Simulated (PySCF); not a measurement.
2,2-difluorooxete (C3H2F2O), SMILES FC1(F)C=CO1.

The structure is a stationary point at B3LYP-D3(BJ)/def2-SVP.

Two levels are set side by side: PBE/def2-TZVP (PySCF) and M06-2X/def2-TZVP (PySCF). Same geometry, gas phase. Differences are taken from unrounded values.

```
quantity                     M06-2X
---------------------------  ------
orbital gap (eV)               9.10
highest occupied level (eV)   -8.86
lowest empty level (eV)        0.23
dipole moment (D)              2.85
mean polarisability (bohr³)    36.0
```

Question: What does PBE give, and how far is it from M06-2X? (Estimate from the structure and the level; the computed values follow.)

Answer: 
```csv
quantity,PBE,PBE minus M06-2X
orbital gap (eV),4.40,-4.70
highest occupied level (eV),-6.10,2.76
lowest empty level (eV),-1.70,-1.94
dipole moment (D),2.44,-0.41
mean polarisability (bohr³),37.5,1.5
```

PBE's occupied levels lie high since its potential decays too fast outside the molecule; exact exchange lowers them and widens the gap. Loosely held outer electrons make PBE densities more polarisable. Differences between two approximate levels are no errors against the true value.

Rough cost on one machine, each run with all the roots and properties that it gave: M06-2X against PBE about 4 times.
